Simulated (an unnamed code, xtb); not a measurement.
One start, two levels: GeF3(CH3), start shape: square pyramidal with the centre at the apex.

```xyz
8

Ge    -0.5226     0.6124     0.7081
F     -0.8273     1.2784    -0.8347
F     -2.2153     0.4063     0.6158
F     -0.6639    -0.9990     1.2556
C      0.8580    -0.2064    -0.2919
H      1.8238     0.1713     0.0441
H      0.8205    -1.2861    -0.1476
H      0.7266     0.0231    -1.3493
```
Charge 0, spin multiplicity 1.

With GFN2-xTB as run in xtb 6.7.1 the first stationary point (first-order saddle, 47i cm⁻¹; C3v, four-coordinate with largest angles of 116° and 116°, probably held by the symmetry of the start) lies 74.7 kcal/mol below the start; after following the imaginary mode down by a further 0.12 kcal/mol, the intended bonds are there, in a shape that is four-coordinate with largest angles of 116° and 116°; the relaxation stopped just short of the staggered C3v form on the very flat methyl torsion.

**Question.** What does PBE0/def2-TZVP, restricted as run in the unnamed code give from the same start?

**Answer.** The same connectivity: the first stationary point (first-order saddle, 87i cm⁻¹; C3v, tetrahedral, probably held by the symmetry of the start) lies 122.4 kcal/mol below the start; after following the imaginary mode down by a further 0.44 kcal/mol, the intended bonds are there, in a shape that is tetrahedral; point group C3v.
Bonds (Å): Ge1–F2 1.714, Ge1–F3 1.714, Ge1–F4 1.714, Ge1–C5 1.911, C5–H6 1.089, C5–H7 1.089, C5–H8 1.089; angles (°): F2–Ge1–F3 105.4, F2–Ge1–F4 105.4, F2–Ge1–C5 113.3, F3–Ge1–F4 105.4, F3–Ge1–C5 113.3, F4–Ge1–C5 113.3, Ge1–C5–H6 109.2, Ge1–C5–H7 109.2, Ge1–C5–H8 109.2, H6–C5–H7 109.7, H6–C5–H8 109.7, H7–C5–H8 109.7.  Bonds are judged by distance (1.2 times the sum of covalent radii, 1.32 for bridging hydrogen, 1.5 where pieces are held stiffly; atoms across a flat four-ring of two O, N, S or halogen bridges, and doubly bridged s-block atoms, are not joined).
